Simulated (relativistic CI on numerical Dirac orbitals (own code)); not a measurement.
## Ac¹²⁺: computed level list

Computed by Dirac-Coulomb-Breit CI, separate exchange-only KLI orbitals for each configuration, model QED (radiative potential, 1s self-energy scaled to tabulated hydrogen-like ionisation energies), unscaled Slater integrals (own radial code, finite nucleus).

CI space (outside the closed core [Kr] 4d10 4f14): 5s²5p⁶5d⁹, 5s²5p⁶5d⁸5f, 5s²5p⁶5d⁸6s, 5s²5p⁵5d¹⁰, 5s²5p⁶5d⁸6p, 5s²5p⁶5d⁸5g, 5s²5p⁶5d⁷6s6p, 5s5p⁶5d¹⁰, 5s²5p⁶5d⁷5f6s, 5s²5p⁵5d⁹5f, 5s²5p⁶5d⁸6d, 5s²5p⁶5d⁸7s, 5s²5p⁶5d⁸7p, 5s²5p⁵5d⁹5g, 5s²5p⁶5d⁷6s², 5s²5p⁶5d⁶5f6s², 5s²5p⁶5d⁶6s²6p, 5s²5p⁶5d⁶5g6s². Double excitations out of closed p, d and f shells are left out; levels of such configurations are missing from the list, as are those of other unlisted configurations, and high levels can miss mixing partners.

The lowest level is 5s²5p⁶5d⁹ ²D5/2, with 100 % of that term; Hund's rules for 5s²5p⁶5d⁹ give ²D with J = 5/2, in agreement.

```csv
No.,Configuration,Term,J,E (cm⁻¹),%,Lifetime (s)
1,5s²5p⁶5d⁹,²D,5/2,0,100,
2,5s²5p⁶5d⁹,²D,3/2,53491,100,4.05e-04
3,5d⁸(3F)6s,⁴F,9/2,470822,92,2.70e-05
4,5d⁸(3F)6s,²F,7/2,481793,53,1.16e-06
5,5d⁸(1D)6s,²D,5/2,488625,45,3.12e-06
6,5d⁸(1D)6s,²D,3/2,492852,53,1.39e-06
7,5d⁸(3P)6s,⁴P,1/2,518016,57,2.10e-06
8,5d⁸(3F)6s,⁴F,7/2,525254,62,1.30e-06
9,5d⁸(3F)6s,⁴F,5/2,525526,75,3.62e-06
10,5d⁸(3P)6s,⁴P,3/2,538877,64,6.40e-06
11,5d⁸(3P)6s,⁴P,5/2,540722,41,1.08e-06
12,5d⁸(3P)6s,²P,3/2,548446,55,7.64e-07
13,5d⁸(1G)6s,²G,9/2,551002,92,1.27e-06
14,5d⁸(1G)6s,²G,7/2,552760,88,1.36e-06
15,5d⁸(3P)6s,²P,1/2,554199,75,5.67e-07
16,5d⁸(1D)6s,²D,3/2,586639,43,1.39e-06
17,5d⁸(3F)6s,²F,5/2,589951,39,8.50e-07
18,5d⁸(1S)6s,²S,1/2,630511,64,7.92e-07
19,5d⁸(3F)6p,⁴D°,7/2,633501,53,2.09e-10
20,5d⁸(3F)6p,²G°,9/2,636782,41,2.42e-10
21,5d⁸(1D)6p,²D°,3/2,647808,32,2.05e-10
22,5d⁸(1D)6p,²F°,5/2,649539,39,2.26e-10
23,5d⁸(1S)6p,²P°,1/2,675403,51,2.24e-10
24,5d⁸(3F)6p,⁴G°,7/2,684606,57,1.60e-10
25,5d⁸(3F)6p,⁴F°,5/2,685653,36,6.79e-11
26,5d⁸(3P)6p,⁴D°,3/2,696474,32,1.19e-10
27,5d⁸(3P)6p,⁴P°,1/2,700800,58,2.38e-10
28,5d⁸(3P)6p,²D°,5/2,701041,22,3.63e-11
29,5d⁸(1G)6p,²H°,9/2,708767,72,2.51e-10
30,5d⁸(3P)6p,⁴D°,3/2,709257,36,3.93e-11
31,5d⁸(1G)6p,²F°,7/2,713241,54,2.68e-11
32,5s²5p⁵5d¹⁰,²P°,3/2,720559,37,4.68e-11
33,5d⁸(3F)5f,⁴F°,5/2,721589,31,8.58e-09
34,5d⁸(3F)5f,⁴F°,7/2,723687,53,8.40e-10
35,5d⁸(3F)6p,⁴G°,11/2,727971,83,6.32e-11
36,5d⁸(3F)5f,⁴F°,9/2,728774,57,3.98e-10
37,5d⁸(3F)5f,⁴D°,3/2,731540,29,6.59e-10
38,5d⁸(1D)5f,²F°,5/2,733341,32,9.74e-11
39,5d⁸(3F)5f,⁴I°,15/2,734280,89,3.40e+00
40,5d⁸(1G)5f,²P°,1/2,734912,43,6.92e-10
41,5d⁸(3F)5f,⁴I°,13/2,735154,42,1.95e-03
42,5d⁸(3F)6p,²F°,7/2,736346,52,1.71e-11
43,5d⁸(3F)6p,⁴F°,9/2,737194,50,7.05e-11
44,5d⁸(3F)5f,⁴H°,11/2,739645,42,9.03e-10
45,5d⁸(3F)6p,²D°,5/2,740103,56,1.56e-11
```

Energies count from the lowest computed level; ° marks odd parity; lifetimes are radiative, by E1, M1, E2, M2, E3 decay to levels of this space only. Percentages are summed over parent terms; the parents shown are those of the largest component, closed shells are left out there.

The mean weight of the leading LS term, summed over parents, in these 45 levels is 55 %, and that of the leading jj configuration (from the same eigenvectors) 88 %, so jj coupling describes them better and the LS labels are nominal.

At this charge transitions that keep the count of f electrons are usually good to a few per cent. Terms inside the open d or f shell come out 10 to 20 % too wide with unscaled integrals. Levels and lines within the n = 5 or 6 shells can be off by up to 10 % or somewhat more, and those that change n by about 2 %, since core polarisation is missing. Levels that differ in their count of f electrons can be misplaced by several ten thousand cm⁻¹, since the correlation energy of f electrons is missing or only estimated; rates across such gaps can be off by orders of magnitude.

LS names give the leading component of a level, which can be under half, so a name can repeat, a term be missing and a line seem to break the LS rules.

Time and hardware: the run behind this took 2.5 s on one thread of Arm Neoverse V1. The host was shared with other jobs, which can slow a run.
